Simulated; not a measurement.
Reactions of `N[SiH2]NCO`.

Computed with an electronic-structure code on PBE0-D4/def2-TZVP structures; ΔE is electronic, products minus reactants. CBS: MP2 limit from def2 TZ/QZ plus the TZ coupled-cluster correction, frozen cores. This one scheme is used for every species, atoms too. Functionals use def2-TZVPP. Open shells (•) are unrestricted, without spin–orbit coupling. Spin–orbit coupling would lower the free atoms: a little for C, O, Si. One conformer a species, not always the lowest. Close contacts that the SMILES don't draw, and that count in the energies: Cl···B 2.08 Å in `BC(C)(F)Cl`; Cl···B 2.10 Å in `BC(F)(Cl)[SiH2]N`.

| reaction | B2PLYP (kJ/mol) | ωB97X-V (kJ/mol) | HF/CBS(def2) (kJ/mol) | CCSD(T)/CBS(def2) (kJ/mol) |
| --- | --- | --- | --- | --- |
| `N[SiH2]NCO` + H₂ → `CN[SiH2]N` + H₂O | -75 | -70 | -84 | -78 |
| `N[SiH2]NCO` + `CC=N` → `N=C[SiH2]N` + `CNCO` | 128 | 125 | 130 | 128 |
| `N[SiH2]NCO` + `BC(C)(F)Cl` → `BC(F)(Cl)[SiH2]N` + `CNCO` | 125 | 120 | 130 | 124 |
| `N[SiH2]NCO` + H₂ → `OCN[SiH3]` + NH₃ | 41 | 42 | 30 | 45 |
| `N[SiH2]NCO` → C• + 8 H• + 2 N• + O• + Si• | 4581 | 4653 | 3214 | 4637 |
| `N[SiH2]NCO` + H–F → `OCN[SiH2]F` + NH₃ | -100 | -98 | -109 | -93 |
| `N[SiH2]NCO` + CH₄ → `C[SiH2]NCO` + NH₃ | 69 | 65 | 75 | 65 |
| `N[SiH2]NCO` → `NC(O)N[SiH3]` | 101 | 94 | 102 | 101 |

Largest T1 diagnostic: 0.013, for `BC(F)(Cl)[SiH2]N`.

Wall-clock times of runs on species here (2 to 14 atoms): PBE0-D4/def2-TZVPP single point (16 runs), 0.05 to 3.9 s each on 2 to 4 threads, plus one NVIDIA H100 GPU for one of the runs; PBE0-D4/def2-TZVP vibrational analysis (13 runs), 0.15 s to 4.8 min each on 2 to 4 threads. They ran on various AMD EPYC, Arm Neoverse and Intel Xeon processors (where recorded). Some hosts and some GPUs were shared with other jobs. The program was a development build.
